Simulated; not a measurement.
Reaction (substitution at a C–Al bond): `F[CH2][AlH][GeH3]` + `NB(N)O` → `NB(O)NCF` + `[AlH2][GeH3]`

Calculated with an electronic-structure code (gas phase, PBE0-D4/def2-TZVP geometries, no zero-point term in ΔE). CCSD(T)/CBS adds triple-zeta CCSD(T) − MP2 to the extrapolated MP2 energy (def2 sets, frozen cores). Functionals use def2-TZVPP. B3LYP here is the variant with VWN-RPA as its local correlation; programs differ in this. For Ge outer-core shells are correlated without core-valence functions, which leaves a few kJ/mol of doubt a bond. Scalar relativity is left out up to krypton. One conformer a species, not always the lowest.

(1) Is it downhill or uphill in electronic energy at CCSD(T)/CBS, and by how much? (An estimate is asked.)

(2) What do these levels give: PBE0-D4, ωB97M-V, B3LYP, SCS-MP2/def2-TZVPP, HF/def2-QZVPP, HF/CBS(def2)? (Estimate.)

Largest T1 diagnostic among the species: 0.012.

## Answers

(1) Computed: Uphill: ΔE = +2.3 kcal/mol.

(2) Computed: PBE0-D4 1.3, ωB97M-V 1.7, B3LYP 2.4, SCS-MP2/def2-TZVPP 0.9, HF/def2-QZVPP 0.6, HF/CBS(def2) 0.6 kcal/mol.

Wall-clock times of runs on species here (7 to 12 atoms): PBE0-D4/def2-TZVPP single point (4 runs), 1.2 to 2.6 s each; PBE0-D4/def2-TZVP vibrational analysis (3 runs), 31 s to 1.8 min each. They ran on 2 to 4 threads of Arm Neoverse V2 or Intel Xeon 6975P-C (where recorded). Some hosts were shared, so the times are rough. The program was a development build.
